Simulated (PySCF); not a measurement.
Input for PySCF:
```python
from pyscf import gto, scf, dft
from pyscf.prop import polarizability

mol = gto.M(
    atom='''
B    -0.17728036    0.24254464   -0.98619784
Cl    1.38283111   -0.01357275   -1.57708456
H    -0.98339501    0.65769805   -1.73279670
C    -0.53685197   -0.01062002    0.55135533
C    -1.93843319   -0.62452094    0.69728517
C     0.47038430   -0.90793427    1.28238274
C    -0.54498317    1.37082702    1.24051671
H    -2.19663130   -0.72958953    1.74944328
H    -1.97449778   -1.60875060    0.23590209
H    -2.68632367    0.00369486    0.21996987
H     0.49692892   -1.89845444    0.83302417
H     1.47126098   -0.48570746    1.23346854
H     0.19356376   -1.01444029    2.32986398
H     0.43751600    1.83455194    1.18703604
H    -1.26506881    2.03461447    0.76763956
H    -0.81577614    1.25788564    2.28863634
''',
    basis='6-31g',
    verbose=3,
)

mf = dft.RKS(mol)
mf.xc = 'pbe0'
mf.kernel()
alpha = mf.Polarizability().polarizability()[2, 2]
print('alpha_zz =', alpha)
```

Problem. Estimate the nuclear repulsion energy that PBE0/6-31G, polarisability (PySCF) returns for this input.

Solution. 285.3598 Eh

Problem. What Mulliken (on the basis functions themselves) charges in atom order does PBE0/6-31G, polarisability give?

Solution. B1 0.14, Cl2 -0.05, H3 0.02, C4 -0.16, C5 -0.47, C6 -0.48, C7 -0.49, H8 0.16, H9 0.16, H10 0.17, H11 0.16, H12 0.17, H13 0.16, H14 0.17, H15 0.17, H16 0.17

Problem. Estimate the HOMO energy that PBE0/6-31G, polarisability returns for this input.

Solution. -7.89 eV

Problem. Predict the polarisability along z from PBE0/6-31G, polarisability.

Solution. 61.2 bohr³

Problem. Roughly what does it cost on one core?

Solution. roughly 16 core-seconds.
